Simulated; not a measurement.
All-electron atom: Db II in [Rn] 5f14 6d2 7s2.

Method: Dirac Kohn-Sham, PBE, spin-unpolarised, spherical densities, point nucleus; open shells fill j = l - 1/2 first; computed with a radial shooting solver on a logarithmic mesh with Libxc functionals.

Energy parts (Ry):
| part | energy |
|---|---|
| total | -79585.6145 |
| kinetic | 107814.6791 |
| electron-nucleus | -215066.8905 |
| Hartree | 28903.1415 |
| exchange-correlation | -1236.5446 |

Orbitals (lengths in bohr, moments of r in powers of bohr; r(max) is where P^2 peaks; r(90%) holds 90 % of the orbital's charge):
| orbital | occ. | eigenvalue (Ry) | r(max) | <r> | <1/r> | r(90%) | small-component weight |
|---|---|---|---|---|---|---|---|
| 1s1/2 | 2 | -11893.76 | 0.006165 | 0.01100 | 162.0 | 0.0208 | 1.76e-01 |
| 2s1/2 | 2 | -2343.821 | 0.03895 | 0.04529 | 42.32 | 0.0727 | 4.28e-02 |
| 2p1/2 | 2 | -2266.759 | 0.02651 | 0.03589 | 42.04 | 0.0621 | 4.29e-02 |
| 2p3/2 | 4 | -1708.645 | 0.03735 | 0.04810 | 26.61 | 0.0784 | 3.38e-02 |
| 3s1/2 | 2 | -615.9810 | 0.1112 | 0.1191 | 15.02 | 0.177 | 1.49e-02 |
| 3p1/2 | 2 | -581.5041 | 0.1021 | 0.1111 | 14.85 | 0.169 | 1.49e-02 |
| 3p3/2 | 4 | -448.5041 | 0.1232 | 0.1328 | 10.74 | 0.199 | 1.22e-02 |
| 3d3/2 | 4 | -397.9744 | 0.09370 | 0.1136 | 10.65 | 0.177 | 1.21e-02 |
| 3d5/2 | 6 | -373.5885 | 0.09904 | 0.1197 | 9.960 | 0.185 | 1.15e-02 |
| 4s1/2 | 2 | -169.2974 | 0.2464 | 0.2564 | 6.408 | 0.367 | 5.69e-03 |
| 4p1/2 | 2 | -153.2956 | 0.2416 | 0.2530 | 6.273 | 0.367 | 5.57e-03 |
| 4p3/2 | 4 | -116.4073 | 0.2809 | 0.2937 | 4.872 | 0.424 | 4.54e-03 |
| 4d3/2 | 4 | -92.33071 | 0.2672 | 0.2862 | 4.702 | 0.423 | 4.32e-03 |
| 4d5/2 | 6 | -86.01945 | 0.2777 | 0.2974 | 4.459 | 0.438 | 4.09e-03 |
| 4f5/2 | 6 | -54.31195 | 0.2295 | 0.2782 | 4.232 | 0.425 | 3.74e-03 |
| 4f7/2 | 8 | -52.50975 | 0.2340 | 0.2835 | 4.141 | 0.433 | 3.65e-03 |
| 5s1/2 | 2 | -41.01988 | 0.4965 | 0.5151 | 2.928 | 0.726 | 2.05e-03 |
| 5p1/2 | 2 | -34.26174 | 0.5049 | 0.5283 | 2.806 | 0.750 | 1.93e-03 |
| 5p3/2 | 4 | -24.29528 | 0.5815 | 0.6120 | 2.263 | 0.869 | 1.53e-03 |
| 5d3/2 | 4 | -14.70141 | 0.6090 | 0.6600 | 2.048 | 0.956 | 1.29e-03 |
| 5d5/2 | 6 | -13.25526 | 0.6320 | 0.6873 | 1.947 | 0.996 | 1.21e-03 |
| 6s1/2 | 2 | -6.75798 | 1.022 | 1.110 | 1.234 | 1.57 | 5.26e-04 |
| 6p1/2 | 2 | -4.62877 | 1.096 | 1.219 | 1.108 | 1.75 | 4.33e-04 |
| 6p3/2 | 4 | -2.95398 | 1.309 | 1.486 | 0.8725 | 2.15 | 2.89e-04 |
| 5f5/2 | 6 | -2.43169 | 0.7161 | 0.8883 | 1.485 | 1.38 | 7.46e-04 |
| 5f7/2 | 8 | -2.18697 | 0.7312 | 0.9148 | 1.441 | 1.43 | 7.09e-04 |
| 7s1/2 | 2 | -0.97279 | 2.549 | 2.913 | 0.4338 | 4.21 | 7.23e-05 |
| 6d3/2 | 2 | -0.81969 | 1.731 | 2.219 | 0.5791 | 3.43 | 1.24e-04 |
| 6d5/2 | 0 | -0.72291 | 1.849 | 2.386 | 0.5362 | 3.70 | 1.06e-04 |

The highest occupied level is 6d3/2 at -11.152 eV. The density falls to 0.001 e/bohr^3 at r = 4.50 bohr. Summed over all electrons, <r^2> = 71.67 bohr^2, which gives a Langevin (diamagnetic) susceptibility term of -56.8 x 10^-6 cm^3/mol. For comparison, the ionisation energy in NIST's Atomic Spectra Database is 14 eV (theoretical). In exact Kohn-Sham theory the highest level is minus the ionisation energy, but local and semilocal functionals leave it too shallow, through self-interaction and a potential that decays too fast; potentials with the right tail come closer.

Beside tabulated values, note that spin-unpolarised runs miss the spin-polarisation part of the exchange energy of open shells.

Run time: the calculation behind this needed 0.32 s on one thread (processor not recorded).
